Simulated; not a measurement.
Reaction (redistribution): `[F][In]([SH])[Br]` + `CC[Si]O` → `C[CH2][In]([F])[SH]` + `O[Si]Br`

Isolated molecules relaxed with PBE0-D4/def2-TZVP; ΔE leaves out vibrations. CCSD(T)/CBS is the MP2 limit (def2-TZVPP, def2-QZVPP) plus CCSD(T) − MP2 in def2-TZVPP, frozen cores. def2 core potentials past Kr. For Br, In outer-core shells are correlated without core-valence functions, which leaves a few kJ/mol of doubt a bond. Scalar relativity is left out up to krypton. Each species was taken in one conformer, which may not be the lowest.

`[F][In]([SH])[Br]`:

```xyz
5

F     2.133   -1.216   -0.032
In    0.404   -0.360   -0.189
S    -0.222    1.177    1.476
Br   -0.911   -1.018   -2.135
H    -1.404    1.417    0.880
```

`CC[Si]O`:

Cartesian coordinates in Å:
```
C 0.468 -0.881 0.034
C -0.795 -0.130 0.427
Si -0.982 1.716 -0.046
O 0.444 2.025 -0.825
H 1.362 -0.427 0.475
H 0.453 -1.923 0.364
H 0.607 -0.898 -1.052
H -1.690 -0.626 0.021
H -0.950 -0.165 1.516
H 1.084 1.310 -0.915
```

`C[CH2][In]([F])[SH]`:

Z-matrix (Å, degrees):
```
C
C 1 1.520
H 1 1.093 2 112.1
H 1 1.094 2 110.8 3 -119.6
H 1 1.093 2 112.1 3 120.8
In 2 2.146 1 114.7 3 -60.4
H 2 1.093 1 111.8 3 59.9
H 2 1.093 1 111.8 3 179.4
S 6 2.375 2 134.0 1 -0.1
F 6 1.960 2 117.7 1 179.8
H 9 1.344 6 93.1 2 -0.0
```

`O[Si]Br`:

Cartesian coordinates in Å:
```
O 0.828 0.504 0.548
Si -0.463 0.974 -0.339
Br -1.375 -1.049 -0.904
H 1.010 -0.430 0.695
```

```json
{"species": "`[F][In]([SH])[Br]`", "HF/def2-QZVPP energy (Eh)": "-3259.43575"}
{"species": "`CC[Si]O`", "HF/def2-QZVPP energy (Eh)": "-443.11886"}
{"species": "`C[CH2][In]([F])[SH]`", "HF/def2-QZVPP energy (Eh)": "-765.58282"}
{"species": "`O[Si]Br`", "HF/def2-QZVPP energy (Eh)": "-2936.97174"}
```

Problem. Work out ΔE.

Solution. ΔE = (-765.58282) + (-2936.97174) − (-3259.43575) − (-443.11886) = 0.00005 Eh = 0.0 kcal/mol. CCSD(T)/CBS gives -4.8 kcal/mol.

Largest T1 diagnostic among the species: 0.014.

From BLYP to BHLYP (50 % exact exchange), in def2-TZVPP and without D4, ΔE moves by +3.9 kcal/mol. At CCSD(T), def2-SVP lies +3.8 kcal/mol from the extrapolated value and def2-TZVPP +0.2 kcal/mol. In def2-TZVPP, CCSD(T) changes the Hartree–Fock value by −4.4 kcal/mol (the triples alone add −0.6 kcal/mol) and MP2 changes it by −6.0 kcal/mol.

Wall-clock times of runs on species here (4 to 11 atoms): PBE0-D4/def2-TZVPP single point (4 runs), 1.7 to 9.6 s each; CCSD(T)/def2-SVP single point (4 runs), 1.9 to 18 s each; MP2/def2-QZVPP single point (4 runs), 9.5 to 47 s each; PBE0-D4/def2-TZVP relaxation (4 runs), 14 s to 4.1 min each; CCSD(T)/def2-TZVPP single point (4 runs), 47 s to 9.9 min each; PBE0-D4/def2-TZVP vibrational analysis (4 runs), 60 s to 6.2 min each. They ran on 2 to 4 threads of Arm Neoverse V2 (where recorded). Some hosts were shared, so the times are rough. The program was a development build.
